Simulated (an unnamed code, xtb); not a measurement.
# Ranking isomers of C4H9O2P

4 gas-phase structures of C4H9O2P, from a drawn sample of its isomers (lower ones may exist). Each was relaxed with GFN2-xTB; where two conformers were screened, the lower at r2SCAN-D4/def2-SVP is listed:

A. `O=[PH]1CCOCC1`, a singlet
B. `C[P@](=O)(O)C1CC1`, a singlet
C. `C=C(C)[P@](C)(=O)O`, a singlet
D. `C=CC[P@](C)(=O)O`, a singlet

Question: Make a reasoned guess at their ranking by r2SCAN-D4/def2-SVP single-point energy.

Answer: Calculated order at r2SCAN-D4/def2-SVP: C (0.000), D (0.072), B (0.084), A (0.810) eV. Less than 1 kcal/mol parts D and B, so the order within that pair means little.

Energies above the lowest of each column, in eV; the last columns are at B3LYP/def2-SVP geometries (a dash: not run or not comparable):

```csv
structure,GFN2-xTB,HF/STO-3G,r2SCAN-D4/def2-SVP,B3LYP/def2-SVP,CCSD(T)/def2-SVP + ΔMP2/def2-TZVPP
C,0.180,1.345,0.000,0.000,0.000
D,0.290,1.424,0.072,0.060,0.052
B,0.000,1.149,0.084,0.219,0.226
A,0.352,0.000,0.810,0.887,–
```

CCSD(T)/def2-SVP + ΔMP2/def2-TZVPP puts C lowest of those it was run on; GFN2-xTB picks B, HF/STO-3G picks A. Some further structures that were screened fall inside this span and aren't listed. Flexible structures stand in one conformer each, not always the lowest. Frequencies (GFN2-xTB) were run for B, C, D alone. ΔMP2 is the change of the MP2 energy from the smaller to the larger basis.

Over these structures GFN2-xTB departs from r2SCAN-D4/def2-SVP by 0.235 eV on average once a common shift is removed. The r2SCAN-D4/def2-SVP energy: about 2.1 s on a shared host (unnamed code, xtb 6.7.1).

Hardware for the timed runs behind this: 4 threads of Arm Neoverse V1. The machines were shared with other jobs. The unnamed code was a development build.
